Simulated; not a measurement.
Task: These are the eigenvalues of the occupied orbitals of an atom or ion with whole-number occupations (eV). Method: non-relativistic Kohn-Sham, TPSS, spin-polarised, spherical densities, point nucleus; meta-GGA in the generalised Kohn-Sham scheme; computed with a radial shooting solver on a logarithmic mesh with Libxc functionals.

| orbital | eigenvalue |
|---|---|
| 1s down | -124612.0 |
| 1s up | -124612.0 |
| 2s up | -22136.48 |
| 2s down | -22136.43 |
| 2p up | -21489.93 |
| 2p down | -21489.90 |
| 3s up | -5833.398 |
| 3s down | -5832.396 |
| 3p up | -5510.671 |
| 3p down | -5509.756 |
| 3d up | -4909.690 |
| 3d down | -4909.013 |
| 4s up | -1614.673 |
| 4s down | -1614.425 |
| 4p up | -1460.029 |
| 4p down | -1459.726 |
| 4d up | -1171.014 |
| 4d down | -1170.570 |
| 4f up | -767.0154 |
| 4f down | -766.2114 |
| 5s up | -423.9991 |
| 5s down | -421.0784 |
| 5p up | -359.8887 |
| 5p down | -356.8591 |
| 5d up | -245.3416 |
| 5d down | -242.1366 |
| 6s up | -117.7544 |
| 6s down | -116.2342 |
| 5f up | -105.6539 |
| 5f down | -102.5148 |
| 6p up | -97.3418 |
| 6p down | -96.1219 |

Which element is it, and in what charge state? The configuration may be excited. Open shells, if any, are filled with parallel spins first.

Result: Z = 102, nobelium, charge +6: No6+ in [Rn] 5f10. The list shows which subshells hold electrons but not how many an open one holds; the 1s level, -4579.4 hartree, gives Z - s = 95.7 by -(Z - s)^2/2, which with screening narrows Z to a few neighbours, and the depths of the outer levels then fix element, charge and occupations together.

Run time: the calculation behind this took 0.38 s of wall time on one thread (processor not recorded).
